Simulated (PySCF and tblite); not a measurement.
Results of a calculation; reference values are marked as such.
System: C₃H₈N₂Si, numbered as in [SiH3:1][C@H:2]1[CH:3]=[N:4][NH:5][CH2:6]1.

For the pyramidal inversion at N5: electronic barrier 3.65 kcal/mol, zero-point change -0.81 kcal/mol, thermal and entropy terms at 400 K a further 0.07 kcal/mol (symmetry numbers apart). The minimum is C1, the saddle C1. Geometries: PBE0-D3(BJ)/def2-SVP; energies: PBE0/pcSseg-1 + D3(BJ); zero-point and thermal terms from GFN2-xTB harmonic modes (soft modes blended into free rotors). Rate constants are transition-state-theory values, counting equivalent paths, without tunnelling. Programs: tblite and PySCF.

(1) How many equivalent paths lead out of the minimum?

(2) Work out the rate at 400 K.

Answers

(1) 1: the symmetry number of the minimum is 1, that of the saddle displaced along its mode 1.

(2) ΔG‡ = 2.91 kcal/mol; k_B T/h = 8.3×10¹² s⁻¹; exp(−ΔG‡/RT) = 0.026; times 1 gives k = 2.1×10¹¹ s⁻¹. Wigner's tunnelling factor for the 454i cm⁻¹ mode would be 1.11.

The run behind this (14 atoms in its input) took 14 min on one thread of Intel Xeon at 2.5 GHz, with a peak memory of 0.74 GiB. The host was shared with other jobs.
